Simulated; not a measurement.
Reactions of `BN(B)CC=C`.

Program: an electronic-structure code. Geometries: PBE0-D4/def2-TZVP. ΔE: electronic, gas phase. CBS: MP2 limit from def2 TZ/QZ plus the TZ coupled-cluster correction, frozen cores. This one scheme is used for every species. DFT in def2-TZVPP. B3LYP here is the variant with VWN-RPA as its local correlation; programs differ in this. def2 core potentials past Kr. For I, In outer-core shells are correlated without core-valence functions, which leaves a few kJ/mol of doubt a bond. Each species was taken in one conformer, which may not be the lowest.

| reaction | CCSD(T)/CBS(def2) (kJ/mol) |
| --- | --- |
| `BN(B)CC=C` + `C[SiH2]O` → `BO[SiH2]C` + `BNCC=C` | -42 |
| `BN(B)CC=C` + `N=C(N)F` → `BNC(=N)F` + `BNCC=C` | -25 |
| `BN(B)CC=C` + `[Cl][InH2]` → `C=C[CH2][InH][Cl]` + `BNB` | ? |
| `BN(B)CC=C` + `OC(F)Cl` → `BOC(F)Cl` + `BNCC=C` | -26 |
| `BN(B)CC=C` + `C=C(O)[SiH3]` → `BOC(=C)[SiH3]` + `BNCC=C` | -43 |
| `BN(B)CC=C` + HCl → `C=CCCl` + `BNB` | -6 |
| `BN(B)CC=C` + `[SiH3][SiH2]N[SiH2]Cl` → `BN([SiH2][SiH3])[SiH2]Cl` + `BNCC=C` | -24 |
| `BN(B)CC=C` + `C=C=CN` → `BNC=C=C` + `BNCC=C` | ? |
| `BN(B)CC=C` + `F[SiH](Cl)Cl` → `C=C[Si](F)(Cl)Cl` + `BN(B)C` | ? |
| `BN(B)CC=C` + `CCI` → `BCCI` + `BNCC=C` | 100 |

Task: Fill in the missing values. (Estimate.)

Result: Computed: `BN(B)CC=C` + `[Cl][InH2]` → `C=C[CH2][InH][Cl]` + `BNB`: -63.6 kJ/mol; `BN(B)CC=C` + `C=C=CN` → `BNC=C=C` + `BNCC=C`: -55.3 kJ/mol; `BN(B)CC=C` + `F[SiH](Cl)Cl` → `C=C[Si](F)(Cl)Cl` + `BN(B)C`: -35.3 kJ/mol.

Largest T1 diagnostic: 0.014, for `BOC(=C)[SiH3]`.

Wall-clock times of runs on species here (2 to 15 atoms): PBE0-D4/def2-TZVPP single point (24 runs), 0.2 to 8 s each on 2 to 4 threads, plus one NVIDIA H100 GPU for one of the runs; PBE0-D4/def2-TZVP vibrational analysis (21 runs), 1.5 s to 6.3 min each on 2 to 4 threads. They ran on various AMD EPYC, Arm Neoverse and Intel Xeon processors (where recorded). Some hosts and some GPUs were shared with other jobs. The program was a development build.
